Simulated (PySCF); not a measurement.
# Vertical ionisation of several complexes

Computed with PySCF 2.14.0, PBE0, def2-SVP on the ligands and scalar-relativistic core potentials on the metal (def2; Stuttgart 1997 for actinides; CRENBL for Ra), no spin-orbit coupling, vacuum. One electron is taken off at the relaxed geometry; the lower of the one or two spin states computed is given. Charges are Mulliken's.

The compounds:

```json
{"compound": "HfCl4", "state": "singlet", "point group": "Td", "M–first ligand (Å)": "2.328"}
{"compound": "YF3(NH3)", "state": "singlet", "point group": "C3v", "M–first ligand (Å)": "2.014"}
{"compound": "RaI2", "state": "singlet", "point group": "C2v", "M–first ligand (Å)": "3.232"}
{"compound": "AcOCl", "state": "singlet", "point group": "Cs", "M–first ligand (Å)": "1.951"}
{"compound": "Ac(OH)3", "state": "singlet", "point group": "C3v", "M–first ligand (Å)": "2.225"}
```

Problem. Order them by vertical ionisation energy, lowest first.
A. HfCl4
B. AcOCl
C. YF3(NH3)
D. RaI2
E. Ac(OH)3

Solution. D (8.34 eV), B (8.60 eV), E (9.45 eV), A (11.65 eV), C (11.85 eV).

Problem. What are the other results?

Solution. 
```json
{"compound": "HfCl4", "ionisation energy (eV)": "11.65", "−ε(HOMO) (eV)": "9.74", "state after": "doublet", "change of charge on M (e)": "0.10", "spin on M after (e)": "-0.15"}
{"compound": "YF3(NH3)", "ionisation energy (eV)": "11.85", "−ε(HOMO) (eV)": "9.53", "state after": "doublet", "change of charge on M (e)": "0.29", "spin on M after (e)": "-0.05"}
{"compound": "RaI2", "ionisation energy (eV)": "8.34", "−ε(HOMO) (eV)": "6.65", "state after": "doublet", "change of charge on M (e)": "0.23", "spin on M after (e)": "-0.04"}
{"compound": "AcOCl", "ionisation energy (eV)": "8.60", "−ε(HOMO) (eV)": "6.60", "state after": "doublet", "change of charge on M (e)": "0.60", "spin on M after (e)": "0.08"}
{"compound": "Ac(OH)3", "ionisation energy (eV)": "9.45", "−ε(HOMO) (eV)": "7.53", "state after": "doublet", "change of charge on M (e)": "0.39", "spin on M after (e)": "-0.08"}
```

One start shape was tried for each compound. Distances are means of the shortest metal–ligand contacts. Open shells may have lower solutions than those found.

Cost: 15 timed runs behind this (inputs of 3 to 8 atoms) took 2.6 to 66 s of wall time each (median 14 s), on 2 to 4 threads of various AMD EPYC and Arm Neoverse processors. The hosts were shared with other jobs, which can slow a run.
